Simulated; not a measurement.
Harmonic frequencies (cm⁻¹) at PBE0-D4/def2-TZVP from the program: 120, 201, 205, 280, 319, 325, 467, 487, 510, 523, 620, 630, 726, 765, 900, 1044, 1083, 1208, 1587, 1723, 1904, 1905, 2042, 3112.

(1) Which molecule is it?
A. `C=[C](F)[GaH][AlH2]`
B. `BC(=[Se])CO`
C. `OC1=NCC1`
D. `F/[C]([GaH2])=[CH]/[AlH2]`

## Answers

(1) D.

Wall-clock times of runs on species here: PBE0-D4/def2-TZVP vibrational analysis (4 runs), 89 s to 4.3 min each. They ran on 4 threads of various Arm Neoverse and Intel Xeon processors. Shared hosts; development build.
